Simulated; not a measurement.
Sm2+, configuration [Xe] 4f6. All-electron calculation, scalar-relativistic Kohn-Sham, MS2 meta-GGA, spin-polarised, spherical densities, finite nucleus; open shells are filled with parallel spins first (spin-orbit coupling, left out, can overturn this in heavy ions); meta-GGA in the generalised Kohn-Sham scheme; Fermi nuclear charge, rms radius 5.0819 fm. Program: a radial shooting solver on a logarithmic mesh with Libxc functionals.

Local quantities along the radius. ELF = 1/(1 + alpha^2) is the electron localisation function; alpha = (tau - tau_W)/tau_unif compares the Pauli kinetic energy density with that of the uniform gas (summed over spins); s = |grad rho|/(2 (3 pi^2)^(1/3) rho^(4/3)) is the reduced gradient. tau is taken from the large components.

| r (bohr) | ELF | alpha | s |
|---|---|---|---|
| 0.001273 | 0.999 | 0.02432 | 0.7400 |
| 0.001726 | 0.999 | 0.02564 | 0.6552 |
| 0.00232 | 0.999 | 0.02804 | 0.5984 |
| 0.003145 | 0.999 | 0.03228 | 0.5620 |
| 0.004262 | 0.998 | 0.03954 | 0.5451 |
| 0.005776 | 0.997 | 0.05244 | 0.5468 |
| 0.007828 | 0.994 | 0.07692 | 0.5678 |
| 0.01061 | 0.984 | 0.1281 | 0.6095 |
| 0.01426 | 0.944 | 0.2427 | 0.6680 |
| 0.01933 | 0.780 | 0.5311 | 0.7218 |
| 0.0262 | 0.446 | 1.115 | 0.6739 |
| 0.03551 | 0.330 | 1.426 | 0.4385 |
| 0.04812 | 0.540 | 0.9229 | 0.2811 |
| 0.06521 | 0.740 | 0.5934 | 0.3481 |
| 0.08838 | 0.641 | 0.7485 | 0.4821 |
| 0.1188 | 0.351 | 1.361 | 0.4187 |
| 0.161 | 0.503 | 0.9935 | 0.2149 |
| 0.2183 | 0.748 | 0.5797 | 0.3632 |
| 0.2958 | 0.483 | 1.035 | 0.6271 |
| 0.4009 | 0.260 | 1.687 | 0.2597 |
| 0.5433 | 0.713 | 0.6340 | 0.2580 |
| 0.7305 | 0.633 | 0.7618 | 0.5449 |
| 0.99 | 0.319 | 1.462 | 0.6189 |
| 1.342 | 0.514 | 0.9726 | 0.5059 |
| 1.818 | 0.666 | 0.7089 | 0.8357 |
| 2.464 | 0.374 | 1.294 | 1.702 |
| 3.34 | 0.037 | 5.101 | 4.067 |
| 4.49 | 0.001 | 37.94 | 11.58 |
| 6.086 | 0.000 | 401.1 | 40.35 |

On this mesh the ELF has minima near r = 0.036, 0.12, 0.34, 0.99 bohr, which separate the shells, and maxima near 0.065 (0.74), 0.22 (0.75), 0.63 (0.73), 1.8 (0.67).

Time and hardware: the calculation behind this took 0.23 s on one thread of Arm Neoverse V2. The host was shared with other jobs.
